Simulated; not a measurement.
Values are calculated unless marked as measured or tabulated.
Q: Successive ionisation energies (eV) of one element, from differences of total energies of ions in their ground configurations, starting at charge 44: 2246.6, 2327.0, 2408.3, 2490.7, 2574.1, 2658.4, 2743.8, 2859.2, 2947.8, 3037.3, 3127.8, 3219.3, 3311.7, 3743.7, 3828.1, 3913.1, 3998.6, 4084.6, 4171.2, 4366.8, 4457.0, 4547.6. Code: a radial shooting solver on a logarithmic mesh with Libxc functionals. Model: Dirac Kohn-Sham, PBE, spin-unpolarised, spherical densities, finite nucleus; open shells fill j = l - 1/2 first; Fermi nuclear charge, rms radius 5.95 fm (estimated from 0.836 A^(1/3) + 0.57 fm). Which element is it?

A: Lawrencium (Z = 103). The first species listed is Lr44+ in [Kr] 4d10 4f13, the last Lr65+ in [Kr] 4d2.

Timing: 23 timed runs behind this took 0.1 to 0.14 s of wall time each (median 0.12 s), on one thread (processor not recorded).
